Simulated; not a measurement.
Values are calculated unless marked as measured or tabulated.
Eu4+, 59 electrons, occupied as [Xe] 4f5.

Level of theory: non-relativistic Kohn-Sham, PBE, spin-polarised, spherical densities, point nucleus; open shells are filled with parallel spins first (spin-orbit coupling, left out, can overturn this in heavy ions); relativity is left out, which matters for an element this heavy (a radial shooting solver on a logarithmic mesh with Libxc functionals).

Energy parts (hartree):
| part | energy |
|---|---|
| total | -10422.9838 |
| kinetic | 10419.9219 |
| electron-nucleus | -24618.5340 |
| Hartree | 4006.7995 |
| exchange-correlation | -231.1712 |

Orbitals (lengths in bohr, moments of r in powers of bohr):
orbital  occ.  eigenvalue (hartree)      <r^4>
1s up       1             -1675.740  1.517e-06
1s down     1             -1675.741  1.517e-06
2s up       1             -267.3883  0.0002573
2s down     1             -267.3860  0.0002573
2p up       3             -254.2443  0.0001643
2p down     3             -254.2430  0.0001643
3s up       1             -60.22836   0.009678
3s down     1             -60.13766   0.009645
3p up       3             -54.40467   0.008893
3p down     3             -54.32197   0.008857
3d up       5             -43.55111   0.006487
3d down     5             -43.49139   0.006449
4s up       1             -13.37591     0.2343
4s down     1             -13.20153     0.2349
4p up       3             -11.11107     0.2680
4p down     3             -10.93738     0.2692
4d up       5              -7.08158     0.3748
4d down     5              -6.90962     0.3797
4f up       5              -2.17837      1.310
4f down     0              -2.01927      1.506
5s up       1              -3.07162      6.597
5s down     1              -3.00265      6.927
5p up       3              -2.41079      9.780
5p down     3              -2.35602      10.34
5d up       0              -1.40673      27.83
5d down     0              -1.37833      29.77
6s up       0              -1.11419      134.1
6s down     0              -1.10172      139.5

The highest occupied level is 4f up at -59.276 eV. Spin moment in Bohr magnetons: 5.

The run behind this needed 0.24 s (wall time) on one thread (processor not recorded).
